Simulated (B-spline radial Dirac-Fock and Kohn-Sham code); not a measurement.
How the binding energies of At¹⁰⁺ add up

System: astatine as At¹⁰⁺ in the configuration [Xe] 4f14 5d7; nuclear rms radius 5.5391 fm (A = 210).

Calculated with a radial B-spline solver, using relaxed Dirac-Fock hole states (ΔSCF) with Breit and QED corrections and a finite nucleus. Electron correlation is not included. Energies are counted from the vacuum level. Subshells whose hole state is unreliable or did not converge are left out.

All terms are in eV, carry their sign (relaxation lowers the binding energy) and add up to the binding energy; ⟨r⟩ is the mean radius of the orbital in the initial state.

```
subshell  −ε (Koopmans)  relaxation    Gaunt  retardation  self-energy  vacuum polarisation  binding energy  ⟨r⟩ (bohr)
       K        96545.2      -92.73  -403.40        38.28      -249.54                55.88         95893.7       0.015
      L1        17788.9      -53.69   -46.98         3.51       -38.75                 8.26         17661.2       0.064
      L2        17082.8      -58.93   -79.97         8.09        -2.03                 0.70         16950.7       0.052
      L3        14479.0      -54.24   -52.58        11.96        -3.36                -0.26         14380.6       0.061
      M1         4535.0      -28.22    -8.92         0.63        -9.06                 1.90          4491.3       0.165
      M2         4217.1      -29.58   -15.43         1.32        -0.69                 0.18          4172.9       0.156
      M3         3623.0      -27.01    -9.73         2.34        -0.87                -0.08          3587.7       0.173
      M5         2987.4      -29.49    -4.73         0.71         0.28                -0.08          2954.1       0.155
      N1         1229.0      -10.15    -1.95         0.14        -2.33                 0.49          1215.2       0.363
      N2         1088.5      -10.19    -3.44         0.29        -0.14                 0.04          1075.1       0.363
      N3          938.1       -8.83    -1.96         0.54        -0.18                -0.02           927.6       0.396
      N5          681.8       -8.56    -0.56         0.10         0.09                -0.02           672.9       0.409
      N6          383.5       -8.80     0.14        -0.07         0.13                -0.02           374.9       0.412
      N7          376.8       -8.58     0.35        -0.07         0.10                -0.02           368.6       0.417
      O1          362.8       -1.80    -0.40         0.03        -0.53                 0.11           360.2       0.785
      O2          308.9       -1.65    -0.67         0.05        -0.02                 0.01           306.6       0.823
      O3          276.4       -1.30    -0.36         0.11        -0.03                -0.01           274.9       0.893
    O4,5          194.5       -0.92    -0.07         0.01         0.03                 0.00           193.5       1.034
```

For the deepest level, K (1s), the Breit terms make up -0.381 % of the binding energy, QED -0.202 % and orbital relaxation -0.097 %.

Spin-orbit splittings: 2p 2570.1 eV, 3p 585.3 eV, 4p 147.5 eV, 4f 6.29 eV, 5p 31.73 eV.

Going to the tabulated ground configuration of the next ion removes an electron from O4,5 (5d), computed at 193.5 eV. NIST lists 192.1 ± 2.4 eV as the ionisation energy of this species (theoretical), -1.44 eV from the computed value, within the stated uncertainty.
